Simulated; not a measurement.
Geometry (Å), basis 6-31G*:
```xyz
8

C      0.43254     1.09437    -0.08056
C     -0.90353     0.83321     0.07923
C     -0.92831    -0.57987     0.12240
N      0.28166    -1.11794    -0.00020
N      1.11735    -0.05207    -0.12591
H     -1.71798     1.52987     0.15221
H     -1.78368    -1.22649     0.23839
H      2.10445    -0.19956    -0.23425
```

Output of a run of the program:

```
Functional definition: PBE0
integrals: 0.03 GiB planned
808 factors; integrals over basis functions are off by at most 1.7e-3 eV
0.16 GiB of the device are held for the grids
0.31 GiB of device memory are held for the factors and their scratch space
mean field: 0.22 GiB planned
mean field evaluation 1: about -6125.6147 eV, gradient 2.8e1 eV
mean field evaluation 2: about -6124.2196 eV, gradient 3.3e1 eV
mean field evaluation 4: about -6129.2130 eV, gradient 2.3e0 eV
mean field evaluation 8: about -6129.2377 eV, gradient 2.3e-1 eV
mean field evaluation 16: about -6129.2385 eV, gradient 6.9e-4 eV
mean field -6129.23852195 eV, -225.2453611345 hartree, gradient 3.7e-5 eV, S^2 0.760063; 0 other end points of the search recorded, 0 dependent functions left out
reference -6129.23853789 eV, -225.2453617204 hartree; 18, 17 occupied and 63, 64 virtual orbitals, 808 factors
Total energy: -6129.23853789 eV, -225.2453617204 hartree
```

Q: Write an input that produces this run.

A: Several could match; the one computed here: 
Input:
```yaml
crystal:
  periodic: [false, false, false]
  atoms:
    - {symbol: C, position_ang: [0.43253865, 1.09436672, -0.08055922]}
    - {symbol: C, position_ang: [-0.90353315, 0.83320993, 0.07923344]}
    - {symbol: C, position_ang: [-0.92830556, -0.57986504, 0.12239808]}
    - {symbol: N, position_ang: [0.28165563, -1.11793930, -0.00019936]}
    - {symbol: N, position_ang: [1.11734653, -0.05207385, -0.12591185]}
    - {symbol: H, position_ang: [-1.71798064, 1.52986959, 0.15220765]}
    - {symbol: H, position_ang: [-1.78368185, -1.22649100, 0.23838672]}
    - {symbol: H, position_ang: [2.10444773, -0.19955620, -0.23424960]}
basis:
  gaussian:
    orbitals: 6-31G*
hamiltonian:
  xc: {name: PBE0}
magnetization: {spin_polarized: true, initial_magnetization: 1}
```
